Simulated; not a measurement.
Results of a calculation; reference values are marked as such.
All-electron atom: Cf2+ in [Rn] 5f10.

Level of theory: Dirac Kohn-Sham, PBE, spin-unpolarised, spherical densities, finite nucleus; open shells are shared between the two j in proportion to 2j + 1; Fermi nuclear charge, rms radius 5.84 fm (estimated from 0.836 A^(1/3) + 0.57 fm) (a radial shooting solver on a logarithmic mesh with Libxc functionals).

Energy parts (eV):
total: -900012.66
kinetic: 1142345.83
electron-nucleus: -2359109.77
Hartree: 331417.18
exchange-correlation: -14665.90

Orbitals (lengths in bohr, moments of r in powers of bohr; r(90%) holds 90 % of the orbital's charge):
[
 {"orbital": "1s1/2", "occ.": "2", "eigenvalue (eV)": "-135121.1", "r(90%)": "0.0231", "<r^2>": "0.0002182"},
 {"orbital": "2s1/2", "occ.": "2", "eigenvalue (eV)": "-25872.62", "r(90%)": "0.0814", "<r^2>": "0.003177"},
 {"orbital": "2p1/2", "occ.": "2", "eigenvalue (eV)": "-25039.45", "r(90%)": "0.0700", "<r^2>": "0.002152"},
 {"orbital": "2p3/2", "occ.": "4", "eigenvalue (eV)": "-19773.63", "r(90%)": "0.0848", "<r^2>": "0.003309"},
 {"orbital": "3s1/2", "occ.": "2", "eigenvalue (eV)": "-6670.685", "r(90%)": "0.198", "<r^2>": "0.02061"},
 {"orbital": "3p1/2", "occ.": "2", "eigenvalue (eV)": "-6282.084", "r(90%)": "0.190", "<r^2>": "0.01836"},
 {"orbital": "3p3/2", "occ.": "4", "eigenvalue (eV)": "-5048.776", "r(90%)": "0.217", "<r^2>": "0.02440"},
 {"orbital": "3d3/2", "occ.": "4", "eigenvalue (eV)": "-4433.594", "r(90%)": "0.193", "<r^2>": "0.01816"},
 {"orbital": "3d5/2", "occ.": "6", "eigenvalue (eV)": "-4192.965", "r(90%)": "0.201", "<r^2>": "0.01974"},
 {"orbital": "4s1/2", "occ.": "2", "eigenvalue (eV)": "-1770.075", "r(90%)": "0.414", "<r^2>": "0.09428"},
 {"orbital": "4p1/2", "occ.": "2", "eigenvalue (eV)": "-1589.823", "r(90%)": "0.414", "<r^2>": "0.09317"},
 {"orbital": "4p3/2", "occ.": "4", "eigenvalue (eV)": "-1258.159", "r(90%)": "0.467", "<r^2>": "0.1192"},
 {"orbital": "4d3/2", "occ.": "4", "eigenvalue (eV)": "-972.1165", "r(90%)": "0.471", "<r^2>": "0.1167"},
 {"orbital": "4d5/2", "occ.": "6", "eigenvalue (eV)": "-912.5805", "r(90%)": "0.486", "<r^2>": "0.1247"},
 {"orbital": "4f5/2", "occ.": "6", "eigenvalue (eV)": "-535.7464", "r(90%)": "0.482", "<r^2>": "0.1142"},
 {"orbital": "4f7/2", "occ.": "8", "eigenvalue (eV)": "-519.4306", "r(90%)": "0.489", "<r^2>": "0.1179"},
 {"orbital": "5s1/2", "occ.": "2", "eigenvalue (eV)": "-413.3645", "r(90%)": "0.832", "<r^2>": "0.3897"},
 {"orbital": "5p1/2", "occ.": "2", "eigenvalue (eV)": "-339.7742", "r(90%)": "0.866", "<r^2>": "0.4168"},
 {"orbital": "5p3/2", "occ.": "4", "eigenvalue (eV)": "-255.5535", "r(90%)": "0.980", "<r^2>": "0.5340"},
 {"orbital": "5d3/2", "occ.": "4", "eigenvalue (eV)": "-147.5276", "r(90%)": "1.10", "<r^2>": "0.6531"},
 {"orbital": "5d5/2", "occ.": "6", "eigenvalue (eV)": "-135.0129", "r(90%)": "1.14", "<r^2>": "0.7022"},
 {"orbital": "5f5/2", "occ.": "4.28571", "eigenvalue (eV)": "-19.0738", "r(90%)": "1.88", "<r^2>": "1.675"},
 {"orbital": "5f7/2", "occ.": "5.71429", "eigenvalue (eV)": "-17.4457", "r(90%)": "1.97", "<r^2>": "1.814"},
 {"orbital": "6s1/2", "occ.": "2", "eigenvalue (eV)": "-70.0775", "r(90%)": "1.86", "<r^2>": "1.908"},
 {"orbital": "6p1/2", "occ.": "2", "eigenvalue (eV)": "-48.4403", "r(90%)": "2.10", "<r^2>": "2.390"},
 {"orbital": "6p3/2", "occ.": "4", "eigenvalue (eV)": "-35.4525", "r(90%)": "2.50", "<r^2>": "3.345"}
]

The highest occupied level is 5f7/2 at -17.446 eV. The electron density at the nucleus is 1.028e+07 e/bohr^3. Summed over all electrons, <r^2> = 54.18 bohr^2, which gives a Langevin (diamagnetic) susceptibility term of -42.9 x 10^-6 cm^3/mol. The density falls to 0.001 e/bohr^3 at r = 3.60 bohr.

The run behind this needed 0.32 s of wall time on one thread (processor not recorded).
